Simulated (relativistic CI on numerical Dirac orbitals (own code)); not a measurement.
## Energy levels of Th³⁷⁺

Calculated at this level of theory: Dirac-Coulomb-Breit CI, KLI orbitals optimised for each configuration, model QED (radiative potential, 1s self-energy scaled to tabulated hydrogen-like ionisation energies), unscaled Slater integrals (own radial code, finite nucleus).

Configurations in the expansion (outside the closed core [Ar] 3d10 4p6 4d10): 4s2.4f7, 4s2.4f6.5s, 4s2.4f5.5s2, 4s.4f8, 4f9. Levels of other configurations are missing.

The lowest level is 4s2.4f7 8S°_7/2, with 33 % of that term; Hund's rules for 4s2.4f7 give 8S° with J = 7/2, in agreement.

```csv
No.,Configuration,Term,J,E (eV),%,Landé g,jj configuration (%)
1,4s2.4f7,8S°,7/2,0.0000,33,1.655,4f7/2 (47)
2,4s2.4f7,8S°,7/2,7.4236,24,1.198,4f7/2 (46)
3,4s2.4f7,6D°,5/2,12.7577,23,1.399,4f5/2^5 4f7/2^2 (81)
4,4s2.4f7,4H°,9/2,13.2898,24,1.108,4f5/2^5 4f7/2^2 (91)
5,4s2.4f7,6I°,7/2,14.4508,20,1.119,4f5/2^5 4f7/2^2 (58)
6,4s2.4f7,4K°,17/2,14.5700,33,1.139,4f5/2^5 4f7/2^2 (84)
7,4s2.4f7,6P°,3/2,15.7970,37,1.915,4f5/2^5 4f7/2^2 (57)
8,4s2.4f7,6I°,11/2,16.0546,29,1.086,4f5/2^5 4f7/2^2 (74)
9,4s2.4f7,6I°,13/2,16.8277,29,1.106,4f5/2^5 4f7/2^2 (74)
10,4s2.4f7,6F°,9/2,17.8982,17,1.166,4f5/2^5 4f7/2^2 (64)
11,4s2.4f7,6I°,15/2,18.0038,42,1.158,4f5/2^5 4f7/2^2 (54)
12,4s2.4f7,4D°,7/2,18.9602,26,1.289,4f5/2^5 4f7/2^2 (57)
13,4s2.4f7,6D°,5/2,20.1364,21,1.076,4f5/2^5 4f7/2^2 (57)
14,4s2.4f7,6G°,11/2,20.8429,27,1.204,4f5/2^5 4f7/2^2 (69)
15,4s2.4f7,6D°,9/2,21.8953,24,1.207,4f5/2^4 4f7/2^3 (68)
16,4s2.4f7,6H°,13/2,22.5783,22,1.148,4f5/2^5 4f7/2^2 (68)
17,4s2.4f7,6I°,17/2,22.6429,34,1.051,4f5/2^4 4f7/2^3 (79)
18,4s2.4f7,6D°,7/2,22.6452,16,1.072,4f5/2^4 4f7/2^3 (46)
19,4s2.4f7,4D°,3/2,22.7208,29,0.799,4f5/2^5 4f7/2^2 (50)
20,4s2.4f7,6P°,5/2,23.2922,37,1.395,4f5/2^4 4f7/2^3 (60)
21,4s2.4f7,6I°,11/2,23.6464,33,1.115,4f5/2^4 4f7/2^3 (68)
22,4s2.4f7,4F°,7/2,24.2417,19,1.069,4f5/2^4 4f7/2^3 (46)
23,4s2.4f7,6D°,1/2,24.3553,62,2.418,4f5/2^4 4f7/2^3 (54)
24,4s2.4f7,6I°,13/2,24.5581,36,1.131,4f5/2^4 4f7/2^3 (56)
25,4s2.4f7,6D°,3/2,24.7344,27,1.566,4f5/2^4 4f7/2^3 (76)
26,4s2.4f7,4D°,1/2,25.3581,41,0.265,4f5/2^4 4f7/2^3 (52)
27,4s2.4f7,6I°,15/2,25.7094,25,1.117,4f5/2^4 4f7/2^3 (47)
28,4s2.4f7,4G°,9/2,25.9904,23,1.055,4f5/2^5 4f7/2^2 (54)
29,4s2.4f7,4N°,19/2,26.1910,37,1.043,4f5/2^4 4f7/2^3 (97)
30,4s2.4f7,4N°,23/2,26.2860,44,1.060,4f5/2^4 4f7/2^3 (96)
31,4s2.4f7,4G°,9/2,26.8750,20,1.123,4f5/2^4 4f7/2^3 (72)
32,4s2.4f7,4L°,13/2,27.1004,28,1.064,4f5/2^4 4f7/2^3 (92)
33,4s2.4f7,6G°,7/2,27.6522,32,1.113,4f5/2^4 4f7/2^3 (82)
34,4s2.4f7,2F°,5/2,27.8041,25,0.824,4f5/2^4 4f7/2^3 (60)
35,4s2.4f7,4K°,11/2,27.8092,29,1.042,4f5/2^4 4f7/2^3 (89)
36,4s2.4f7,4N°,21/2,28.1349,46,1.049,4f5/2^4 4f7/2^3 (88)
37,4s2.4f7,4L°,15/2,28.3818,43,1.025,4f5/2^4 4f7/2^3 (82)
38,4s2.4f7,2P°,3/2,29.0444,24,1.465,4f5/2^4 4f7/2^3 (40)
39,4s2.4f7,4H°,11/2,29.1058,34,1.096,4f5/2^4 4f7/2^3 (92)
40,4s2.4f7,6H°,5/2,29.1788,20,0.985,4f5/2^4 4f7/2^3 (67)
41,4s2.4f7,6G°,9/2,29.5778,22,1.062,4f5/2^4 4f7/2^3 (80)
42,4s2.4f7,2G°,7/2,29.8664,17,1.197,4f5/2^3 4f7/2^4 (43)
43,4s2.4f7,6F°,5/2,30.2018,26,1.059,4f5/2^4 4f7/2^3 (64)
44,4s2.4f7,2I°,11/2,30.5091,23,1.054,4f5/2^4 4f7/2^3 (78)
45,4s2.4f7,4G°,7/2,30.6802,28,0.995,4f5/2^4 4f7/2^3 (75)
```

Energies count from the lowest computed level; ° marks odd parity. Filled j subshells are mostly left out of the jj labels.

The mean weight of the leading LS term, summed over parents, in these 45 levels is 29 %, and that of the leading jj configuration (from the same eigenvectors) 67 %, so jj coupling describes them better and the LS labels are nominal.

At this charge energies of transitions that change n are usually good to better than 1 %, and those within a shell (Δn = 0) to a few per cent. Terms inside the open d or f shell come out 10 to 20 % too wide with unscaled integrals.

LS names give the leading component of a level, which can be under half, so a name can repeat, a term be missing and a line seem to break the LS rules.

The calculation behind this took 1.3 s (wall time) on one thread (processor not recorded).
